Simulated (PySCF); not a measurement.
B(H)(Me)2(SH2) (C2H9BS), SMILES CBC.S (of its parts, which are bonded in the computed structure), neutral, multiplicity 1.

The structure is a stationary point at PBE-D3(BJ)/def2-SVP. The structure was generated by enumeration; whether it is a known compound was not checked.

All values below come from PySCF with TDDFT-ωB97X/def2-SVPD.

Vertical excitations. The molecule is in vacuum.

Computed lowest excited states:
```json
[
 {"state": "S1", "energy (eV)": "6.74", "λ (nm)": "184", "f": "0.001", "main pairs": "HOMO−2→LUMO+1 66 %, HOMO−1→LUMO+1 21 %"},
 {"state": "S2", "energy (eV)": "7.28", "λ (nm)": "170", "f": "0.016", "main pairs": "HOMO−2→LUMO 54 %, HOMO−1→LUMO 29 %"},
 {"state": "S3", "energy (eV)": "7.41", "λ (nm)": "167", "f": "0.010", "main pairs": "HOMO→LUMO 41 %, HOMO→LUMO+1 38 %, HOMO→LUMO+2 12 %"},
 {"state": "S4", "energy (eV)": "7.56", "λ (nm)": "164", "f": "0.010", "main pairs": "HOMO→LUMO+1 52 %, HOMO→LUMO 26 %, HOMO→LUMO+2 11 %"},
 {"state": "S5", "energy (eV)": "7.79", "λ (nm)": "159", "f": "0.042", "main pairs": "HOMO−1→LUMO+1 33 %, HOMO−1→LUMO 23 %, HOMO−2→LUMO 15 %, HOMO−2→LUMO+1 10 %"},
 {"state": "S6", "energy (eV)": "7.94", "λ (nm)": "156", "f": "0.003", "main pairs": "HOMO−1→LUMO+1 38 %, HOMO−1→LUMO 22 %, HOMO−2→LUMO+1 13 %, HOMO−2→LUMO 12 %"},
 {"state": "S7", "energy (eV)": "8.10", "λ (nm)": "153", "f": "0.011", "main pairs": "HOMO→LUMO+2 44 %, HOMO→LUMO+9 20 %, HOMO→LUMO 19 %"},
 {"state": "S8", "energy (eV)": "8.39", "λ (nm)": "148", "f": "0.104", "main pairs": "HOMO−1→LUMO+2 52 %, HOMO−1→LUMO+9 16 %, HOMO−1→LUMO 12 %"},
 {"state": "S9", "energy (eV)": "8.62", "λ (nm)": "144", "f": "0.330", "main pairs": "HOMO−2→LUMO+2 55 %"},
 {"state": "S10", "energy (eV)": "8.82", "λ (nm)": "141", "f": "0.136", "main pairs": "HOMO→LUMO+3 35 %, HOMO→LUMO+5 19 %, HOMO→LUMO+4 17 %, HOMO−2→LUMO+2 12 %"},
 {"state": "T1", "energy (eV)": "6.32", "λ (nm)": "196", "f": "0", "main pairs": "HOMO−2→LUMO+1 62 %, HOMO−1→LUMO+1 22 %"},
 {"state": "T2", "energy (eV)": "6.74", "λ (nm)": "184", "f": "0", "main pairs": "HOMO−2→LUMO 48 %, HOMO−1→LUMO 18 %, HOMO−2→LUMO+2 9 %"},
 {"state": "T3", "energy (eV)": "7.18", "λ (nm)": "173", "f": "0", "main pairs": "HOMO→LUMO+1 78 %"},
 {"state": "T4", "energy (eV)": "7.35", "λ (nm)": "169", "f": "0", "main pairs": "HOMO→LUMO 50 %, HOMO→LUMO+2 34 %"}
]
```
Triplets are in the Tamm–Dancoff approximation, which puts them higher than full response would, so one can lie above its singlet here.
